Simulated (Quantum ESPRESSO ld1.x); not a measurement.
Ac X, 80 electrons, occupied as [Hg]. Method: scalar-relativistic Kohn-Sham, revPBE, spin-unpolarised, spherical densities, point nucleus; computed with ld1.x of Quantum ESPRESSO 7.5.

Radial electron density D(r) = 4 pi r^2 rho(r):

```
   r/bohr * D(r) (the largest magnitude, 173, reaches the edge; | marks zero)
0.0006565 |  *
0.0007642 |   *
0.0008897 |    *
 0.001036 |     *
 0.001206 |       *
 0.001404 |        *
 0.001621 |          *
 0.001887 |            *
 0.002197 |               *
 0.002558 |                  *
 0.002978 |                     *
 0.003466 |                        *
 0.004035 |                            *
 0.004698 |                               *
 0.005469 |                                  *
 0.006367 |                                     *
 0.007412 |                                       *
 0.008629 |                                       *
 0.009965 |                                       *
   0.0116 |                                      *
  0.01351 |                                     *
  0.01572 |                                   *
   0.0183 |                                   *
  0.02131 |                                    *
  0.02481 |                                       *
  0.02888 |                                           *
  0.03362 |                                                 *
  0.03914 |                                                     *
  0.04556 |                                                      *
  0.05304 |                                                    *
  0.06175 |                                               *
  0.07132 |                                           *
  0.08302 |                                           *
  0.09665 |                                              *
   0.1125 |                                                  *
    0.131 |                                                   *
   0.1525 |                                              *
   0.1775 |                                     *
   0.2067 |                               *
   0.2406 |                               *
   0.2801 |                                   *
   0.3261 |                                    *
   0.3796 |                              *
   0.4419 |                      *
   0.5104 |               *
   0.5941 |           *
   0.6917 |          *
   0.8052 |         *
   0.9374 |       *
    1.091 |    *
     1.27 |  *
    1.479 | *
    1.722 |*
    2.004 *
    2.333 *
    2.717 *
    3.137 *
    3.652 *
```

D(r) has 4 maxima, at r = 0.00913, 0.0445, 0.124, 0.308 bohr, and minima at 0.0182, 0.0785, 0.220 bohr, inside which lie 1.85, 10.89, 30.12 electrons.

Timing: the calculation behind this took 1.8 s of wall time on one thread (processor not recorded).
